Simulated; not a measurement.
Compare A (`N[SiH2]CS[SiH3]`) with its isomer B (`NC([SiH3])S[SiH3]`).

Calculated with an electronic-structure code (gas phase, PBE0-D4/def2-TZVP geometries, no zero-point term in ΔE). CCSD(T)/CBS adds triple-zeta CCSD(T) − MP2 to the extrapolated MP2 energy (def2 sets, frozen cores). DFT in def2-TZVPP. B3LYP here is the variant with VWN-RPA as its local correlation; programs differ in this. Each species was taken in one conformer, which may not be the lowest.

Question: Which isomer does CCSD(T)/CBS put lower? Give the gap. (Estimate.)

Answer: The calculation gave: A, by 125.7 kJ/mol.

Question: Give E(B) − E(A) in kJ/mol with HF/def2-TZVPP, r2SCAN-D4, PBE0-D4, CCSD/def2-TZVPP, ωB97M-V, B3LYP-D4, PBE-D4. (An estimate is asked.)

Answer: Computed: HF/def2-TZVPP 136.0, r2SCAN-D4 120.9, PBE0-D4 117.3, CCSD/def2-TZVPP 126.8, ωB97M-V 124.9, B3LYP-D4 118.9, PBE-D4 108.6. None reverses the order clearly.

Largest T1 diagnostic: 0.012.

The D4 term adds −3.5 kJ/mol with B3LYP and −1.9 kJ/mol with PBE0; it sums over pairs of atoms, weighted by their polarisabilities, and B3LYP, whose exchange is more repulsive, gets the larger term. In def2-TZVPP, CCSD(T) changes the Hartree–Fock value by −12.9 kJ/mol (the triples alone add −3.7 kJ/mol) and MP2 changes it by −7.6 kJ/mol.

Wall-clock times of runs on species here (14 atoms): PBE0-D4/def2-TZVPP single point (2 runs), 1.6 to 2.9 s each; PBE0-D4/def2-TZVP relaxation (2 runs), 23 to 48 s each. They ran on one NVIDIA H100 GPU, with 2 threads of AMD EPYC 7R13. The hosts and some GPUs were shared, and the program was a development build.
